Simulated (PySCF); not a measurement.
Geometry:
```tsv
atom	x (Å)	y (Å)	z (Å)
Ga1	0.011	-0.018	-0.945
N2	-0.023	0.029	1.247
C3	-0.045	0.055	2.399
C4	-0.070	0.086	3.846
H5	0.580	0.894	4.214
H6	0.290	-0.873	4.246
H7	-1.096	0.261	4.199
C8	1.977	0.253	-1.178
C9	2.844	-0.877	-0.634
H10	2.263	1.215	-0.717
H11	2.164	0.385	-2.260
H12	3.925	-0.709	-0.791
H13	2.700	-1.014	0.452
H14	2.598	-1.843	-1.104
C15	-1.210	1.537	-1.244
C16	-0.682	2.871	-0.727
H17	-2.193	1.311	-0.796
H18	-1.397	1.603	-2.332
H19	-1.372	3.713	-0.913
H20	-0.501	2.844	0.362
H21	0.281	3.138	-1.194
C22	-0.723	-1.866	-1.149
C23	-2.142	-2.048	-0.621
H24	-0.035	-2.577	-0.658
H25	-0.686	-2.124	-2.223
H26	-2.518	-3.081	-0.733
H27	-2.215	-1.797	0.451
H28	-2.857	-1.390	-1.143
```

Geometry: PBE0-D3(BJ)/def2-SVP; GIAO shifts from PySCF, gas phase, non-relativistic, averaged over equivalent atoms.

At PBE/pcSseg-1 (pcSseg-2 on Ga) (306 basis functions):
```json
{"atoms": "Ga1", "δ (ppm)": "494.4"}
{"atoms": "N2", "δ (ppm)": "263.4"}
{"atoms": "C3", "δ (ppm)": "120.1"}
{"atoms": "C9/C16/C23", "δ (ppm)": "13.9"}
{"atoms": "C8/C15/C22", "δ (ppm)": "4.8"}
{"atoms": "C4", "δ (ppm)": "0.8"}
{"atoms": "H5/H6/H7", "δ (ppm)": "2.09"}
{"atoms": "H12/H13/H14/H19/H20/H21/H26/H27/H28", "δ (ppm)": "1.15"}
{"atoms": "H10/H11/H17/H18/H24/H25", "δ (ppm)": "0.32"}
```

Shifts are taken against calculated references (same method and geometry level): 71Ga (1747.17 ppm) vs [Ga(H2O)6]3+; 15N (265.06 ppm) against NH3; 13C (180.03 ppm), 1H (31.20 ppm) against TMS.

Task: What do these become at B3LYP/pcSseg-1 (pcSseg-2 on Ga)?

Result: 
```json
{"atoms": "Ga1", "δ at B3LYP/pcSseg-1 (pcSseg-2 on Ga)": "507.5", "change": "+13.1"}
{"atoms": "N2", "δ at B3LYP/pcSseg-1 (pcSseg-2 on Ga)": "265.3", "change": "+1.9"}
{"atoms": "C3", "δ at B3LYP/pcSseg-1 (pcSseg-2 on Ga)": "122.1", "change": "+2.0"}
{"atoms": "C9/C16/C23", "δ at B3LYP/pcSseg-1 (pcSseg-2 on Ga)": "14.0", "change": "+0.1"}
{"atoms": "C8/C15/C22", "δ at B3LYP/pcSseg-1 (pcSseg-2 on Ga)": "3.7", "change": "-1.1"}
{"atoms": "C4", "δ at B3LYP/pcSseg-1 (pcSseg-2 on Ga)": "0.6", "change": "-0.2"}
{"atoms": "H5/H6/H7", "δ at B3LYP/pcSseg-1 (pcSseg-2 on Ga)": "2.10", "change": "+0.01"}
{"atoms": "H12/H13/H14/H19/H20/H21/H26/H27/H28", "δ at B3LYP/pcSseg-1 (pcSseg-2 on Ga)": "1.13", "change": "-0.02"}
{"atoms": "H10/H11/H17/H18/H24/H25", "δ at B3LYP/pcSseg-1 (pcSseg-2 on Ga)": "0.19", "change": "-0.13"}
```

References, each an isolated molecule treated in the same way: [Ga(H2O)6]3+ for 71Ga (σref 1798.95); 15N (σref 263.54) against NH3; 13C (σref 179.24) and 1H (σref 31.38) vs TMS.

The largest change is at Ga1 (Ga bonded to 3 C, N). Cost: 306 basis functions. The order of the carbon signals is the same at both levels.

Relativistic effects, spin–orbit coupling among them, are left out; they matter for Ga and for the light atoms bonded to it. Experimental scales use liquid or dissolved standards, which lie at an offset from isolated NH3 (liquid NH3: subtract about 20 ppm). Unscaled 15N shifts of sp2 nitrogen come out 20 to 40 ppm too high even then.

Wall time of the runs with 28 atoms in the input: B3LYP/pcSseg-1 Ga:pcSseg-2 NMR shielding, 40 s; PBE/pcSseg-1 Ga:pcSseg-2 NMR shielding, 48 s. They ran on 2 threads of Intel Xeon 6975P-C. This isn't a like-for-like benchmark. The hosts were shared with other jobs, which can slow a run.
